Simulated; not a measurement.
Species: Mn IV. Configuration: [Ne] 3s2 3p4 3d4 4s2 (not the ground configuration). All-electron calculation, non-relativistic Kohn-Sham, TASK exchange with Perdew-Wang LDA correlation, spin-unpolarised, spherical densities, point nucleus; meta-GGA in the generalised Kohn-Sham scheme. Program: a radial shooting solver on a logarithmic mesh with Libxc functionals.

Normalised radial functions P(r) = r R(r), r in bohr:

r,3s,3p
0.005656,0.1416,0.0055
0.00837,0.1952,0.0116
0.01229,0.2580,0.0238
0.01819,0.3241,0.0484
0.0267,0.3696,0.0938
0.03951,0.3560,0.1754
0.05848,0.2254,0.3040
0.08585,-0.0519,0.4658
0.1271,-0.4293,0.6042
0.1865,-0.6588,0.5709
0.2761,-0.4113,0.1973
0.4053,0.3523,-0.4692
0.5998,1.1125,-1.0739
0.8806,1.1411,-1.1058
1.303,0.5774,-0.6237
1.913,0.1403,-0.1870
2.832,0.0146,-0.0267
4.157,0.0004,-0.0012
6.153,0.0000,0.0000

3s: eigenvalue -142.91 eV, 2 radial nodes at r = 0.0809, 0.347 bohr, <r> = 0.833 bohr, 90 % of the charge inside 1.24 bohr. 3p: eigenvalue -110.74 eV, 1 radial node at r = 0.313 bohr, <r> = 0.860 bohr, 90 % of the charge inside 1.31 bohr.

The calculation behind this took 0.09 s (wall time) on one thread (processor not recorded).
